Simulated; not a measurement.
Dispersion coefficients C6 (hartree bohr^6) between ground-configuration atoms and ions, from the Casimir-Polder integral (3/pi) of alpha_A(iw) alpha_B(iw). Calculated with a radial shooting solver on a logarithmic mesh with Libxc functionals: non-relativistic Kohn-Sham, LDA (Slater exchange, VWN5 correlation), spin-polarised, spherical densities, point nucleus. Response by self-consistent Sternheimer equations with the Hartree and adiabatic LDA kernel.

\begin{tabular}{lrrrrrrrrr}
C6 & Mg & Al+ & Si2+ & P3+ & S4+ & Cl5+ & Ar6+ & K7+ & Ca8+ \\ \hline
Mg & 622.8 &  &  &  &  &  &  &  &  \\
Al+ & 260.5 & 117.0 &  &  &  &  &  &  &  \\
Si2+ & 140.7 & 65.90 & 38.14 &  &  &  &  &  &  \\
P3+ & 86.42 & 41.63 & 24.57 & 16.05 &  &  &  &  &  \\
S4+ & 57.50 & 28.27 & 16.93 & 11.18 & 7.860 &  &  &  &  \\
Cl5+ & 40.44 & 20.19 & 12.23 & 8.152 & 5.770 & 4.260 &  &  &  \\
Ar6+ & 29.63 & 14.98 & 9.158 & 6.149 & 4.377 & 3.248 & 2.487 &  &  \\
K7+ & 22.42 & 11.45 & 7.053 & 4.764 & 3.409 & 2.540 & 1.951 & 1.536 &  \\
Ca8+ & 17.40 & 8.960 & 5.556 & 3.773 & 2.711 & 2.027 & 1.563 & 1.233 & 0.9927 \\
\end{tabular}

Static polarisabilities (bohr^3): Mg ([Ne] 3s2) 71.38, Al+ ([Ne] 3s2) 23.47, Si2+ ([Ne] 3s2) 11.31, P3+ ([Ne] 3s2) 6.485, S4+ ([Ne] 3s2) 4.117, Cl5+ ([Ne] 3s2) 2.797, Ar6+ ([Ne] 3s2) 1.996, K7+ ([Ne] 3s2) 1.478, Ca8+ ([Ne] 3s2) 1.127. The combination rule 2 Ca Cb / ((alpha_b/alpha_a) Ca + (alpha_a/alpha_b) Cb) gives 2.537 for K7+-Cl5+, against 2.540 from the integral.

Cost: 9 timed runs behind this took 0.36 to 0.41 s of wall time each (median 0.37 s), on one thread (processor not recorded).
